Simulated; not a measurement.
C₄H₈BN (`BC(C)N=C=C`). Charge 0, multiplicity 1. Geometry: relaxed with PBE0-D4/def2-TZVP. It is one conformer, not always the lowest.

```xyz
14

B     0.248   -1.713    0.869
C     0.432   -0.272    0.304
C     1.822   -0.293   -0.357
N    -0.562    0.083   -0.697
C    -1.417    0.926   -0.541
C    -2.369    1.820   -0.447
H     0.867   -2.020    1.846
H    -0.435   -2.518    0.310
H     0.452    0.470    1.115
H     2.599   -0.511    0.377
H     1.869   -1.038   -1.155
H     2.031    0.682   -0.803
H    -2.195    2.840   -0.761
H    -3.341    1.544   -0.060
```

(1) What is the dipole moment at B3LYP/def2-TZVPP? (Best estimate.)

(2) And with PBE, r2SCAN, ωB97M-V? (Estimate.)

(3) Give the Mulliken charges with B3LYP, ωB97M-V, r2SCAN in def2-TZVPP. (Estimate.)

## Answers

(1) The calculation gave: 1.44 D, with components (0.96, 0.47, 0.96) D in this frame, pointing from negative to positive charge.

(2) The program gave: PBE 1.44 D, r2SCAN 1.46 D, ωB97M-V 1.44 D.

(3) The calculation gave: 
```tsv
atom	B3LYP	ωB97M-V	r2SCAN
B1	-0.09	-0.18	0.00
C2	0.15	0.07	0.18
C3	-0.30	-0.34	-0.18
N4	-0.17	-0.18	-0.23
C5	0.04	0.07	0.08
C6	-0.32	-0.30	-0.30
H7	0.04	0.09	0.01
H8	0.05	0.10	0.02
H9	0.07	0.10	0.03
H10	0.10	0.12	0.06
H11	0.10	0.13	0.07
H12	0.09	0.12	0.05
H13	0.11	0.11	0.11
H14	0.11	0.11	0.11
```

B3LYP here is the variant with VWN-RPA as its local correlation; programs differ in this.

Wall times of runs on this molecule (14 atoms): PBE0-D4/def2-TZVPP single point, 3.3 s; wB97M-V/def2-TZVPP single point, 13 s; PBE0-D4/def2-TZVP relaxation, 64 s. They ran on 4 threads of Arm Neoverse V2. The hosts were shared, and the program was a development build.
